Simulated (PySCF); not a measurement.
C₃H₈O₂Si.
Cartesian coordinates in Å at the GFN2-xTB level; atoms count from 1:
```
atom  x, y, z in Å
C1     1.178    0.068   -0.310
C2     0.350    1.324   -0.052
O3    -0.994    1.160   -0.412
Si4   -1.788   -0.250   -0.192
O5    -0.696   -1.410    0.161
C6     0.633   -1.111    0.490
H7     1.121   -0.176   -1.373
H8     2.216    0.249   -0.035
H9     0.410    1.594    1.010
H10    0.737    2.161   -0.644
H11   -2.693   -0.102    0.945
H12   -2.394   -0.604   -1.462
H13    1.220   -2.013    0.287
H14    0.698   -0.890    1.563
```

A calculation gives these core lines: C 1s: 290.93 (area 1), 292.42 (area 2) eV; O 1s: 538.00 eV; Si 1s: 1847.50 eV; Si 2p3/2: 107.53 eV.

The calculation used delta-SCF UKS SCAN, pcX-2 on the ionised atom, pcseg-1 elsewhere, spin-free X2C in PySCF. One conformer (not necessarily the lowest) at the GFN2-xTB geometry, without solvent, vibrations or thermal averaging.

(1) Which carbon gives which C 1s line?

Results:

(1) 290.93 eV: C1 (ring CH2 carbon); 292.42 eV: C2/C6 (sp3 carbon bound to oxygen). Lowest listed C 1s: C1, bonded to 2 C and 2 H. Highest, 1.49 eV above it: C2/C6, bonded to O, C and 2 H. Summing the Pauling electronegativity differences to the bonded atoms, each weighted by its formal bond order, gives -0.70 for the lowest site and +0.19 for the highest.

Bonded neighbours of each site: C1: 2 C and 2 H; C2/C6: O, C and 2 H; O3/O5: C and Si; Si4: 2 O and 2 H.

Question: Give the binding energy of C 1s of C1 in hartree and in kJ/mol.

Answer: 290.93 eV = 10.6915 Eh = 28070 kJ/mol.

The first atom of each set that the bonding makes equivalent was ionised and stands for the set. 2p3/2 and 2p1/2 are the ΔSCF energy of one spin-free 2p hole plus the eigenvalues of a spin–orbit and ligand-field matrix of the shell. 2p1/2 minus 2p3/2 (ligand field included): Si 0.63 eV.

Time: 44 s. Hardware: one thread of an Arm Neoverse V1, shared host.
